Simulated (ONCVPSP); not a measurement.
## protactinium: ONCV pseudisation with PBE, scalar-relativistic reference atom.

| Quantity | Value |
| --- | --- |
| Element | Pa (Z = 91) |
| Generator | ONCVPSP 4.0.1 |
| Type | optimised norm-conserving Vanderbilt (ONCV) |
| Functional | PBE |
| Relativity | scalar-relativistic |
| Frozen core | [Xe] 4f14 5d10 |
| Valence charge | 13 |
| Reference configuration | 5f2 6s2 6p6 6d1 (charge +2) |
| Partial waves | 6s: rc 1.85 bohr, ncon 4, nbas 8, qcut 8.3 1/bohr, 1 projector; 6p: rc 2.20 bohr, ncon 4, nbas 8, qcut 4.4 1/bohr, 1 projector; 6d: rc 3.55 bohr, ncon 5, nbas 10, qcut 3.7 1/bohr, 2 projectors, debl 0.4 Ha; 5f: rc 1.80 bohr, ncon 4, nbas 8, qcut 7.9 1/bohr, local |
| Local potential | the f channel |
| Core correction | Teter function, fcfact 3.75, rcfact 1.05 |

All-electron outer shells of the reference configuration (PBE, scalar-relativistic, ld1.x):

| shell | level (eV) | outermost node (bohr) | outermost maximum (bohr) |
| --- | --- | --- | --- |
| 6s | -58.54 | 0.80 | 1.39 |
| 6p | -35.20 | 0.91 | 1.65 |
| 5f | -15.08 | 0.45 | 1.11 |
| 6d | -14.00 | 1.10 | 2.34 |

**Question.** Is a potential produced?

**Answer.** No. ONCVPSP 4.0.1 stopped with "ERROR pspot: first pseudo wave function has node, program will stop": the optimised pseudo-wave of the first projector has a node, so the radial equation cannot be inverted for a potential. It happened in the s channel.

Run time: the ONCVPSP run behind this lasted 0.35 s of wall time on one thread (processor not recorded).
